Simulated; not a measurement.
Sg2+, 104 electrons, occupied as [Rn] 5f11.5 6d3 7s1 7p2.5 (fractional occupations, a model configuration). All-electron calculation, scalar-relativistic Kohn-Sham, r2SCAN, spin-polarised, spherical densities, finite nucleus; open shells are filled with parallel spins first (spin-orbit coupling, left out, can overturn this in heavy ions); meta-GGA in the generalised Kohn-Sham scheme; Fermi nuclear charge, rms radius 5.97 fm (estimated from 0.836 A^(1/3) + 0.57 fm). Program: a radial shooting solver on a logarithmic mesh with Libxc functionals.

Radial electron density D(r) = 4 pi r^2 rho(r):

r (bohr),D(r) (e/bohr),spin D(r)
0.0004742,20.65,0.00103
0.0005565,25.04,0.00124
0.0006479,29.94,0.00148
0.0007603,35.97,0.00176
0.0008922,43.00,0.00209
0.001039,50.67,0.00243
0.001219,59.84,0.00283
0.00143,70.15,0.00326
0.001665,80.94,0.00369
0.001954,93.19,0.00415
0.002293,106.1,0.00458
0.00267,118.6,0.00494
0.003133,131.3,0.00523
0.003677,142.9,0.00538
0.00428,152.1,0.00538
0.005023,159.0,0.00520
0.005894,162.2,0.00488
0.006862,161.5,0.00454
0.008052,157.1,0.00436
0.00945,150.1,0.00466
0.011,143.2,0.00580
0.01291,138.6,0.00834
0.01515,140.1,0.0126
0.01764,149.3,0.0182
0.0207,167.0,0.0255
0.02429,189.3,0.0332
0.02827,208.2,0.0404
0.03318,218.0,0.0485
0.03894,212.8,0.0605
0.04533,196.4,0.0816
0.0532,178.2,0.121
0.06243,172.9,0.183
0.07267,185.3,0.258
0.08528,206.7,0.343
0.1001,215.5,0.445
0.1165,199.1,0.593
0.1367,165.6,0.854
0.1604,143.3,1.20
0.1868,147.6,1.43
0.2192,163.1,1.31
0.2572,158.6,0.730
0.2995,127.0,0.132
0.3514,86.88,0.0986
0.4124,65.11,1.01
0.4801,62.67,2.41
0.5634,62.58,3.61
0.6611,54.31,4.02
0.7697,41.99,3.82
0.9032,30.70,3.42
1.06,22.63,3.10
1.234,16.46,2.91
1.448,10.83,2.79
1.699,6.614,2.75
1.978,4.249,2.72
2.322,3.001,2.56
2.724,2.239,2.15
3.172,1.561,1.55
3.722,0.8866,0.885
4.368,0.3912,0.391
5.085,0.1359,0.136
5.967,0.03182,0.0318
7.002,0.005058,0.00506
8.152,0.0005873,0.000587

D(r) has 5 maxima, at r = 0.00618, 0.0340, 0.0977, 0.232, 0.524 bohr, and minima at 0.0135, 0.0605, 0.168, 0.458 bohr, inside which lie 1.79, 10.63, 30.28, 63.13 electrons.

Cost: the calculation behind this took 0.43 s of wall time on one thread (processor not recorded).
